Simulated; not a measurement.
**Worked example: a bond strength in CH4BFOSi (SMILES O=CB[SiH2]F)**

CH4BFOSi has 9 atoms, charge 0, and is taken as a singlet. SMILES: `O=CB[SiH2]F`. Geometry: optimised at r2SCAN/def2-SVP. This is one conformer, not always the lowest.

```tsv
atom	x (Å)	y (Å)	z (Å)
O	-0.8102	0.7691	1.7221
C	-0.1446	1.4274	0.9192
B	0.6515	0.1958	0.4816
Si	-0.0657	-1.0093	-0.9472
F	-1.3553	-0.3054	-1.6703
H	-0.2889	2.5208	0.7751
H	1.6470	-0.0757	1.1101
H	0.9738	-1.2418	-1.9969
H	-0.5193	-2.3270	-0.4110
```

Wanted: the dissociation energy of the F5–Si4 bond into doublet F and doublet CH4BOSi (shapes relaxed at r2SCAN/def2-SVP, no zero-point term). 1 Eh = 2625.50 kJ/mol = 27.2114 eV. Totals in Eh; open shells run unrestricted unless said.

```
                                                level  program     CH4BFOSi   doublet F  doublet CH4BOSi
                                          HF/def2-SVP  unnamed  -527.831721  -99.284051      -428.394018
    MP2/def2-SVP, 9 core orbitals frozen in the whole  unnamed  -528.507411  -99.422431      -428.866846
CCSD(T)/def2-SVP, 9 core orbitals frozen in the whole  unnamed  -528.568543  -99.434717      -428.928041
```

Task: Work out the dissociation energy at each level.

Result: 
1. HF/def2-SVP: (-99.284051) + (-428.394018) − (-527.831721) = 0.153652 Eh = 403.4 kJ/mol = 4.18 eV.
2. MP2/def2-SVP: (-99.422431) + (-428.866846) − (-528.507411) = 0.218134 Eh = 572.7 kJ/mol = 5.94 eV.
3. CCSD(T)/def2-SVP: (-99.434717) + (-428.928041) − (-528.568543) = 0.205785 Eh = 540.3 kJ/mol = 5.60 eV.

The levels span 403 to 573 kJ/mol; no measured value is set beside them. Hartree–Fock lacks the correlation of the bonding electrons, so it comes out low. A bond enthalpy at 298 K also holds the loss of zero-point energy and thermal terms.

Cost: 9 timed runs behind this needed 0.04 to 14 s of wall time each (median 1.1 s), on one thread of Arm Neoverse V2. Launch command of the longest: `dft run molecule.yaml --threads 1 --pin off --max-ram 3480MiB --events-out events.jsonl --progress --plain --runs-dir runs`. The hosts were shared, so the times are rough. The program was a development build.
